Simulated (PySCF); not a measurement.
H3Si, charge -1. Atoms are numbered in the order given.

```xyz
4

Si     0.0000     0.0000    -0.1460
H      1.1303    -0.6526     0.6812
H      0.0000     1.3052     0.6812
H     -1.1303    -0.6526     0.6812
```
Charge -1, spin multiplicity 1.

The structure is a stationary point at PBE0-D3(BJ)/def2-TZVPD.

Calculation: CAM-B3LYP/def2-TZVPD run with PySCF.

ESP charges are fitted to the potential on shells at 1.4 to 2.0 van der Waals radii. Atomic charges (e):

```csv
atom,IAO,meta-Löwdin,ESP fit
Si1,-0.44,-0.51,-0.88
H2,-0.19,-0.16,-0.04
H3,-0.19,-0.16,-0.04
H4,-0.19,-0.16,-0.04
```
